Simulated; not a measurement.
Sn19+, 31 electrons, occupied as [Ar] 3d10 4s2 4d1 (not the ground configuration).

Calculated with a radial shooting solver on a logarithmic mesh with Libxc functionals: scalar-relativistic Kohn-Sham, r2SCAN, spin-polarised, spherical densities, finite nucleus; open shells are filled with parallel spins first (spin-orbit coupling, left out, can overturn this in heavy ions); meta-GGA in the generalised Kohn-Sham scheme; Fermi nuclear charge, rms radius 4.6519 fm.

Energy parts (hartree):
| part | energy |
|---|---|
| total | -6025.94329 |
| kinetic | 6298.18877 |
| electron-nucleus | -13950.76535 |
| Hartree | 1773.75793 |
| exchange-correlation | -147.12464 |

Orbitals (lengths in bohr, moments of r in powers of bohr; <r^-3> diverges for s and p1/2; r(max) is where P^2 peaks):
orbital,occ.,eigenvalue (hartree),<r^-3>,<1/r>,<r^2>,r(max)
1s up,1,-1087.944,-,53.08,0.001143,0.01877
1s down,1,-1087.944,-,53.08,0.001143,0.01877
2s up,1,-181.1716,-,12.14,0.01851,0.1060
2s down,1,-181.1417,-,12.15,0.01851,0.1060
2p up,3,-164.5696,4709,11.66,0.01462,0.08490
2p down,3,-164.5474,4710,11.66,0.01462,0.08489
3s up,1,-49.85887,-,4.364,0.1282,0.3054
3s down,1,-49.84847,-,4.364,0.1281,0.3054
3p up,3,-44.37577,897.9,4.157,0.1281,0.2985
3p down,3,-44.36102,897.7,4.157,0.1280,0.2985
3d up,5,-36.04325,124.4,3.932,0.1117,0.2484
3d down,5,-36.01611,124.4,3.932,0.1116,0.2485
4s up,1,-20.94309,-,1.953,0.5855,0.6968
4s down,1,-20.81111,-,1.956,0.5847,0.6962
4p up,0,-19.01449,235.4,1.853,0.6280,0.7185
4p down,0,-18.86666,237.3,1.859,0.6249,0.7175
4d up,1,-16.11597,31.05,1.711,0.6827,0.7379
4d down,0,-15.93100,31.70,1.727,0.6715,0.7346
4f up,0,-13.13276,5.528,1.480,0.6857,0.6820
4f down,0,-12.91450,5.799,1.508,0.6561,0.6721
5s up,0,-11.40540,-,1.115,1.807,1.298
5s down,0,-10.87188,-,1.178,1.714,1.265
5d up,0,-9.30364,13.26,0.9885,2.219,1.440
5d down,0,-8.57859,15.02,1.034,2.167,1.387

The highest occupied level is 4d up at -438.54 eV. The configuration is held as typed, so some empty levels lie below it. The spin density at the nucleus is -3.831 e/bohr^3 (1s -0.023, 2s -1.952, 3s 0.472, 4s -2.328). The density falls to 0.001 e/bohr^3 at r = 1.65 bohr. The electron density at the nucleus is 1.968e+05 e/bohr^3 (large components only).

Timing: the calculation behind this took 0.14 s (wall time) on one thread (processor not recorded).
